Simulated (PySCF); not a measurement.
Ligand exchange on a metal centre used in film growth or etching (Mo F-CH3). Gas-phase values, no solvent. One relaxed conformer stands for each flexible species; it need not be the lowest.

All values below come from PBE-D3(BJ)/def2-TZVP // BP86-D3(BJ)/def2-SVP (PySCF 2.14.0). All candidates: neutral, multiplicity 1. 

```yaml
LUMO: -3.50 eV
dipole_moment: 1.28 D
HOMO–LUMO gap: 2.77 eV
```

Task: Identify which member has these values.
(A) [Mo(F)6]
(B) [Mo(CH3)6]
(C) [Mo(F)5(CH3)]
(D) [Mo(F)(CH3)5]

Result: D, [Mo(F)(CH3)5]. The others give [Mo(F)5(CH3)]: -5.69 eV, 2.12 D, 2.52 eV; [Mo(F)6]: -6.35 eV, 0.00 D, 4.33 eV; [Mo(CH3)6]: -3.04 eV, 1.49 D, 2.81 eV
